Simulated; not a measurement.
Minus the highest occupied eigenvalue as an estimate of the ionisation energy, No to No19+. The LB94 potential has the -1/r tail that LDA and GGA lack but no energy functional. Calculated with a radial shooting solver on a logarithmic mesh with Libxc functionals: non-relativistic Kohn-Sham, LB94 model potential, spin-polarised, spherical densities, point nucleus; open shells are filled with parallel spins first (spin-orbit coupling, left out, can overturn this in heavy ions); relativity is left out, which matters for an element this heavy.

| species | configuration | HOMO | -e(HOMO) (eV) | <r> (bohr) | IE, NIST (eV) | kind |
|---|---|---|---|---|---|---|
| No | [Rn] 5f14 7s2 | 7s | 6.103 | 4.20 | 6.626 | exp. |
| No+ | [Rn] 5f14 7s1 | 7s up | 11.667 | 3.84 | 12.93 | theory |
| No2+ | [Rn] 5f14 | 5f | 37.165 | 0.962 | 25.8 | semi-emp. |
| No3+ | [Rn] 5f13 | 5f down | 54.462 | 0.935 | 41.5 | semi-emp. |
| No4+ | [Rn] 5f12 | 6p down | 72.871 | 1.56 | 60 | theory |
| No5+ | [Rn] 5f11 | 6p down | 88.463 | 1.51 | 74 | theory |
| No6+ | [Rn] 5f10 | 6p down | 104.72 | 1.47 | 97 | theory |
| No7+ | [Rn] 5f9 | 6p down | 121.58 | 1.43 | 119 | theory |
| No8+ | [Rn] 5f8 | 6p down | 139.01 | 1.40 | 140 | theory |
| No9+ | [Rn] 5f7 | 6p down | 156.97 | 1.37 | 170 | theory |
| No10+ | [Rn] 5f6 | 6p down | 176.06 | 1.34 | 187 | theory |
| No11+ | [Rn] 5f5 | 6p down | 195.68 | 1.31 | 216 | theory |
| No12+ | [Rn] 5f4 | 6p down | 215.81 | 1.28 | 246 | theory |
| No13+ | [Hg] 5f7 6p2 | 6p up | 230.19 | 1.28 | 267 | theory |
| No14+ | [Hg] 5f7 6p1 | 6p up | 248.45 | 1.27 | 285 | theory |
| No15+ | [Hg] 5f7 | 6s down | 288.60 | 1.20 | 312 | theory |
| No16+ | [Hg] 5f6 | 6s down | 310.77 | 1.18 | 341 | theory |
| No17+ | [Hg] 5f5 | 6s down | 333.37 | 1.16 | 367 | theory |
| No18+ | [Hg] 5f4 | 6s down | 356.42 | 1.14 | 394 | theory |
| No19+ | [Hg] 5f3 | 6s down | 379.88 | 1.12 | 422 | theory |

Reference values: NIST Atomic Spectra Database (exp. = measured, semi-emp. = semi-empirical, theory = theoretical value adopted there). Relativity is left out here, which matters for elements this heavy. Open shells are spherical and high-spin; term and fine-structure splittings are not resolved. For the highly charged ions the gap to NIST does not measure LB94 alone. Relativity, which these runs lack, binds the s electron of No19+ more strongly by about 3 eV (Dirac minus Schroedinger energy of a one-electron ion with the same level; inner penetration adds to it), while NIST minus -e(HOMO) is 42.122 eV. Steps in the NIST column where removal passes from j = l + 1/2 to j = l - 1/2 have no counterpart in these runs.

Timing: 20 timed runs behind this took 0.24 to 4 s of wall time each (median 0.26 s), on one thread (processor not recorded).
